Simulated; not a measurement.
Reactions of `NC(F)[SiH](F)Cl`.

Calculated with an electronic-structure code (gas phase, PBE0-D4/def2-TZVP geometries, no zero-point term in ΔE). CCSD(T)/CBS adds triple-zeta CCSD(T) − MP2 to the extrapolated MP2 energy (def2 sets, frozen cores). This one scheme is used for every species, atoms too. For atomizations the MP2-based limit and the directly extrapolated one differ by several kJ/mol either way, and by 10 to 25 for some Ge, Se and Sn compounds, so smaller differences from it don't rank the levels. Functionals use def2-TZVPP. No spin–orbit coupling; open shells (•) take unrestricted orbitals. Spin–orbit coupling would lower the free atoms: a little for C, Cl, F, Si. Elements past krypton have def2 core potentials. Bonds to I are less sure, by a few kJ/mol each and by 10 to 20 or more in all where they break to atoms, as the def2 sets lack core-valence functions. One conformer a species, not always the lowest.

```tsv
reaction	ωB97X-V (kJ/mol)	PBE0-D4 (kJ/mol)	HF/CBS(def2) (kJ/mol)	PBE-D4 (kJ/mol)
`N[C@@H](F)[Si@@H](F)Cl` + `C=CC` → `C=CC[SiH](F)Cl` + `NCF`	-27	-29	-33	-25
`N[C@@H](F)[Si@@H](F)Cl` + `N=CF` → `F/C=N/[SiH](F)Cl` + `NCF`	-84	-83	-106	-77
`N[C@@H](F)[Si@@H](F)Cl` → `F[Si]Cl` + `NCF`	135	132	111	118
`N[C@@H](F)[Si@@H](F)Cl` + HI → `F[SiH](Cl)I` + `NCF`	-96	-102	-110	-97
`N[C@@H](F)[Si@@H](F)Cl` → C• + Cl• + 2 F• + 4 H• + N• + Si•	3705	3677	2599	3772
`N[C@@H](F)[Si@@H](F)Cl` + H₂ → `NC(F)[SiH2]Cl` + H–F	125	117	123	118
`N[C@@H](F)[Si@@H](F)Cl` + `S[SiH2]Cl` → `F[SiH](Cl)S[SiH2]Cl` + `NCF`	-82	-87	-84	-83
`N[C@@H](F)[Si@@H](F)Cl` + H₂O → `N[C@@H](F)[Si@@H](O)F` + HCl	-9	-3	-18	-2
`N[C@@H](F)[Si@@H](F)Cl` + H₂ → `FC[SiH](F)Cl` + NH₃	-49	-49	-75	-42
`N[C@@H](F)[Si@@H](F)Cl` + H₂S → `NC(F)S` + `F[SiH2]Cl`	40	39	31	40
```

Q: Give the CCSD(T)/CBS values in the same order. (An estimate is asked.)

A: The calculation gave: -30, -86, 126, -104, 3688, 122, -86, -7, -55, 40 kJ/mol.

Largest T1 diagnostic: 0.014, for `F[Si]Cl`.

Wall times of runs on species here (2 to 12 atoms): PBE-D4/def2-TZVPP single point (22 runs), 0.1 to 5.5 s each on 2 to 4 threads, plus one NVIDIA H100 GPU for 2 of the runs; PBE0-D4/def2-TZVP vibrational analysis (17 runs), 0.15 s to 3.1 min each on 2 to 4 threads. They ran on various AMD EPYC and Arm Neoverse processors (where recorded). Some hosts and some GPUs were shared, and the program was a development build.
